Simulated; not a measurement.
Total energies of nido-7,8,9-C3B8H12 (C₃H₁₂B₈) from the program at PBE-D4/def2-TZVP, gas phase (1 Eh = 27.2114 eV = 2625.5 kJ/mol). The reference geometry is relaxed at PBE-D4/def2-SVP.

| state | geometry | energy (Eh) |
| --- | --- | --- |
| charge 0 singlet | reference | -320.08473 |
| charge 1 doublet | reference | -319.72786 |
| charge -1 doublet | reference | -320.06411 |
| free C atom (triplet) | – | -37.79597 |
| free B atom (doublet) | – | -24.61008 |
| free H atom (doublet) | – | -0.49962 |

Task: Work out the vertical ionisation energy to the doublet.

Result: E(charge 1 doublet) − E(charge 0 singlet) = -319.72786 − (-320.08473) = 0.35687 Eh = 9.71 eV. For comparison, −ε of the highest occupied level is 7.14 eV at this level, 2.57 eV less.

Task: Work out the vertical electron affinity, to the doublet.

Result: E(charge 0 singlet) − E(charge -1 doublet) = -320.08473 − (-320.06411) = -0.02062 Eh = -0.56 eV; negative, so the extra electron isn't bound. The basis lacks diffuse functions, which makes affinities too small.

Task: Give the fundamental gap IE − EA, the Mulliken electronegativity (IE + EA)/2 and the hardness (IE − EA)/2.

Result: From the values in Eh: IE − EA = 0.35687 − (-0.02062) = 0.37749 Eh = 10.27 eV; (IE + EA)/2 = 4.57 eV; (IE − EA)/2 = 5.14 eV. The HOMO–LUMO gap of the same run is 5.53 eV, 4.74 eV smaller than the fundamental gap.

Task: What is the binding energy per atom against free atoms?

Result: Atoms: 3 × (-37.79597) + 8 × (-24.61008) + 12 × (-0.49962) = -316.26399 Eh. Binding: -316.26399 − (-320.08473) = 3.82074 Eh = 103.97 eV, or 4.52 eV for each of 23 atoms (no zero-point energy, no counterpoise term).

At PBE-D4/def2-TZVP the highest occupied level of the charge -1 doublet lies above zero (up to 2.69 eV). By energy differences it is unbound by 0.56 eV (vertical, to the charge 0 singlet, at PBE-D4/def2-TZVP) and held by the finite basis.

Time and hardware: 3 timed runs behind this (PBE-D4/def2-TZVP single point; inputs of 23 atoms) needed 5.5 to 11 s of wall time each, on 4 threads of Intel Xeon 6975P-C. Launch command: `dft run in.yaml --threads 4 --pin off --events-out ev --progress --plain --max-ram 6963MiB`. The hosts were shared, and the program was a development build.
